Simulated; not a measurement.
Reactions of C3H9AlSi, SMILES `C[C]([AlH2])=C[SiH3]`.

Computed with an electronic-structure code on PBE0-D4/def2-TZVP structures; ΔE is electronic, products minus reactants. CBS: MP2 limit from def2 TZ/QZ plus the TZ coupled-cluster correction, frozen cores. This one scheme is used for every species. Double bonds are as drawn, so ΔE can hold a change between cis and trans. For Ga, Mg outer-core shells are correlated without core-valence functions, which leaves a few kJ/mol of doubt a bond. Scalar relativity is left out up to krypton. Each species was taken in one conformer, which may not be the lowest. Close contacts that the SMILES don't draw, and that count in the energies: S···Al 2.54 Å in `[AlH2][O]CS`; S···Al 2.50 Å in `[AlH2][O]CS[SiH3]`.

| reaction | CCSD(T)/CBS(def2) (kJ/mol) |
| --- | --- |
| `C/[C]([AlH2])=C\[SiH3]` + NH₃ → `C/C(N)=C\[SiH3]` + `[AlH3]` | 33 |
| `C/[C]([AlH2])=C\[SiH3]` + H–F → `F/[C]([AlH2])=C\[SiH3]` + CH₄ | 23 |
| `C/[C]([AlH2])=C\[SiH3]` + `[OH][MgH]` → `[MgH][O][SiH3]` + `C=[C](C)[AlH2]` | ? |
| `C/[C]([AlH2])=C\[SiH3]` + `[AlH2][O]CS` → `[AlH2][O]CS[SiH3]` + `C=[C](C)[AlH2]` | -63 |
| `C/[C]([AlH2])=C\[SiH3]` + `[NH2][Al]([NH2])[F]` → `[NH2][Al]([F])[NH][SiH3]` + `C=[C](C)[AlH2]` | -63 |
| `C/[C]([AlH2])=C\[SiH3]` → `C[Si]1([AlH2])CC1` | -18 |
| `C/[C]([AlH2])=C\[SiH3]` + `[OH][GaH][F]` → `[F][GaH][O][SiH3]` + `C=[C](C)[AlH2]` | -109 |
| `C/[C]([AlH2])=C\[SiH3]` → `C[C@H]1[AlH][Si@@H]1C` | ? |
| `C/[C]([AlH2])=C\[SiH3]` + `CBN[SiH3]` → `CBN([SiH3])[SiH3]` + `C=[C](C)[AlH2]` | ? |
| `C/[C]([AlH2])=C\[SiH3]` → `C=[C](C)[AlH2]` + `[SiH2]` | 230 |

Q: Fill in the missing values. (Estimate.)

A: the program gave: `C/[C]([AlH2])=C\[SiH3]` + `[OH][MgH]` → `[MgH][O][SiH3]` + `C=[C](C)[AlH2]`: -127.9 kJ/mol; `C/[C]([AlH2])=C\[SiH3]` → `C[C@H]1[AlH][Si@@H]1C`: +10.7 kJ/mol; `C/[C]([AlH2])=C\[SiH3]` + `CBN[SiH3]` → `CBN([SiH3])[SiH3]` + `C=[C](C)[AlH2]`: -44.3 kJ/mol.

Largest T1 diagnostic: 0.015, for `[OH][GaH][F]`.

Wall times of runs on species here (2 to 15 atoms): PBE0-D4/def2-TZVP relaxation (21 runs), 0.76 s to 2.2 min each on 2 to 4 threads, plus one NVIDIA H100 GPU for 2 of the runs; PBE0-D4/def2-TZVP vibrational analysis (16 runs), 0.9 s to 4.8 min each on 2 to 4 threads, plus one NVIDIA H100 GPU for 2 of the runs. They ran on various AMD EPYC and Arm Neoverse processors (where recorded). Some hosts and some GPUs were shared with other jobs. The program was a development build.
